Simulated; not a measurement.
H5BNSi, SMILES `B[N+][SiH3]` (charge 1, multiplicity 3).

Z-matrix (Å, degrees):
```
N
B 1 1.4314
H 2 1.1946 1 118.50
H 2 1.1949 3 123.07 1 179.82
Si 1 1.7673 4 151.88 2 -172.40
H 5 1.4745 1 105.75 4 -33.12
H 5 1.4748 6 118.18 1 118.00
H 5 1.4985 6 113.62 7 136.76
```
Charge +1, spin multiplicity 3.

**Question.** Give the natural occupations of the active orbitals, the CASSCF energy and the corrected energy for the program with frozen-core fic-MRCISD+Q@CASSCF(6e,6o)/cc-pVTZ // B3LYP-D3(BJ)/def2-TZVP.

**Answer.** 
| Item | Result |
|---|---|
| natural occupations | 1.99, 1.98, 1.00, 1.00, 0.02, 0.01 |
| CASSCF energy | -370.7212 Ha |
| corrected energy | -371.0964 Ha |
| weight of the reference | 0.886 |
